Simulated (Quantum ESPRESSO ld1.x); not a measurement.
Results of a calculation; reference values are marked as such.
Cm3+, 93 electrons, occupied as [Rn] 5f7. Code: ld1.x of Quantum ESPRESSO 7.5. Model: scalar-relativistic Kohn-Sham, LDA (Slater exchange, Perdew-Zunger correlation), spin-polarised, spherical densities, point nucleus; open shells are filled with parallel spins first.

Unscreened Slater integrals over Kohn-Sham orbitals (cm^-1). They are taken over the spin-up orbitals.

| integral | value |
|---|---|
| F0(5f,5f) | 168030 |
| F2(5f,5f) | 83444 |
| F4(5f,5f) | 54390 |
| F6(5f,5f) | 39888 |
| F0(5f,6p) | 135250 |
| F2(5f,6p) | 60549 |
| G2(5f,6p) | 40181 |
| G4(5f,6p) | 29703 |
| F0(5f,6s) | 155180 |
| G3(5f,6s) | 49461 |
| F0(5f,5d) | 196360 |
| F2(5f,5d) | 93174 |
| F4(5f,5d) | 60039 |
| G1(5f,5d) | 110760 |
| G3(5f,5d) | 68449 |
| G5(5f,5d) | 48856 |
| F0(6p,6p) | 120360 |
| F2(6p,6p) | 65986 |
| F0(6p,6s) | 131380 |
| G1(6p,6s) | 81292 |
| F0(6p,5d) | 146750 |
| F2(6p,5d) | 48884 |
| G1(6p,5d) | 14145 |
| G3(6p,5d) | 13586 |
| F0(6s,6s) | 147850 |
| F0(6s,5d) | 173860 |
| G2(6s,5d) | 30204 |
| F0(5d,5d) | 244730 |
| F2(5d,5d) | 129510 |
| F4(5d,5d) | 88318 |

Derived for the open shells (J is the average intra-shell exchange parameter used in DFT+U). 5f: F4/F2 = 0.652, F6/F2 = 0.478, J = (286 F2 + 195 F4 + 250 F6)/6435 = 6906 cm^-1.

Cost: the calculation behind this took 0.96 s on one thread (processor not recorded).
